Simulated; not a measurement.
Results of a calculation; reference values are marked as such.
Species: Sm+. Configuration: [Kr] 4d10 4f6 5s1.5 5p6 6s1.5 (fractional occupations, a model configuration).

Level of theory: scalar-relativistic Kohn-Sham, LDA (Slater exchange, Perdew-Wang correlation), spin-unpolarised, spherical densities, point nucleus (a radial shooting solver on a logarithmic mesh with Libxc functionals).

Energy parts (Ry):
part                       energy
total                 -20838.0070
kinetic                22270.6300
electron-nucleus      -50704.7940
Hartree                 8051.6033
exchange-correlation    -455.4463

Orbitals (lengths in bohr, moments of r in powers of bohr; <r^-3> diverges for s and p1/2):
| orbital | occ. | eigenvalue (Ry) | <r^-3> | <r^4> |
|---|---|---|---|---|
| 1s | 2 | -3428.291 | - | 1.320e-06 |
| 2s | 2 | -560.8547 | - | 0.0002125 |
| 2p | 6 | -500.5982 | 10160 | 0.0001574 |
| 3s | 2 | -123.3507 | - | 0.008362 |
| 3p | 6 | -104.5139 | 2099 | 0.008737 |
| 3d | 10 | -78.95542 | 285.3 | 0.007043 |
| 4s | 2 | -25.00472 | - | 0.2095 |
| 4p | 6 | -18.81202 | 464.3 | 0.2753 |
| 4d | 10 | -10.12286 | 52.23 | 0.4475 |
| 4f | 6 | -0.85087 | 6.287 | 5.184 |
| 5s | 1.5 | -3.83684 | - | 7.195 |
| 5p | 6 | -2.33952 | 63.57 | 14.36 |
| 5d | 0 | -0.64677 | 3.016 | 123.7 |
| 6s | 1.5 | -0.69346 | - | 358.7 |
| 6p | 0 | -0.43710 | 6.782 | 894.6 |

The highest occupied level is 6s at -9.435 eV. The density falls to 0.001 e/bohr^3 at r = 4.77 bohr.

The run behind this needed 0.22 s of wall time on one thread (processor not recorded).
